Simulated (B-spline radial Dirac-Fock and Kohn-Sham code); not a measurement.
**Core and valence levels of Ds⁷⁹⁺**

System: darmstadtium as Ds⁷⁹⁺ in the configuration 1s2 2s2 2p6 3s2 3p6 3d10 4s2 4p1 (predicted ground configuration); nuclear rms radius 6.0522 fm (A = 282).

The run's input, task.json:

```json
{"items": [{
  "Z": 110,
  "q": 79,
  "cfg": [[1, 0, 2], [2, 0, 2], [2, 1, 6], [3, 0, 2], [3, 1, 6], [3, 2, 10], [4, 0, 2], [4, 1, 1]],
  "A": 282,
  "rrms": 6.0522,
  "do": ["binding"]
}]}
```

Launch: `python xray_run.py task.json out`

Method: ΔSCF Dirac-Fock with Breit, self-energy and vacuum polarisation, finite nucleus, configuration average. Computed with a radial B-spline solver. The model has no electron correlation. Energies are counted from the vacuum level.

All terms are in eV, carry their sign (relaxation lowers the binding energy) and add up to the binding energy; ⟨r⟩ is the mean radius of the orbital in the initial state.

```
  subshell  −ε (Koopmans)  relaxation    Breit  self-energy  vacuum polarisation  binding energy  ⟨r⟩ (bohr)
    K (1s)       189090.2      -73.00  -916.46      -747.31               252.29        187605.8       0.010
   L1 (2s)        42857.6      -25.58  -128.77      -141.98                48.12         42609.4       0.042
L2 (2p1/2)        41827.6      -32.44  -213.86       -29.76                11.28         41562.8       0.033
L3 (2p3/2)        31988.8      -22.60   -94.34       -13.08                -1.21         31857.6       0.045
   M1 (3s)        15424.1       -4.76   -30.77       -34.14                12.03         15366.5       0.108
M2 (3p1/2)        14952.6       -6.05   -49.64        -8.27                 3.18         14891.8       0.100
M3 (3p3/2)        12467.6       -3.79   -21.39        -4.26                -0.38         12437.8       0.122
M4 (3d3/2)        11784.0       -5.58   -20.76         1.38                -0.43         11758.6       0.104
M5 (3d5/2)        11343.4       -4.73   -14.30         0.39                -0.38         11324.3       0.110
   N1 (4s)         7563.8       -0.52   -10.90       -11.85                 4.19          7544.7       0.216
 N2,3 (4p)         6783.8       -0.44   -10.43        -2.02                 0.29          6771.2       0.240
```

For the deepest level, K (1s), the Breit terms make up -0.489 % of the binding energy, QED -0.264 % and orbital relaxation -0.039 %.

Spin-orbit splittings: 2p 9705.3 eV, 3p 2454.0 eV, 3d 434.3 eV.

Going to the tabulated ground configuration of the next ion removes an electron from N2,3 (4p), computed at 6771.2 eV. NIST lists 7350 ± 140 eV as the ionisation energy of this species (theoretical), +578.76 eV from the computed value. Where a p, d or f shell is open in either ion the computed value averages over both j values and all terms, while the table refers to the lowest levels; that difference holds spin-orbit splitting (largest in heavy or highly charged ions), term energies where several electrons share open shells, and correlation, and it can reach 10 % or more.
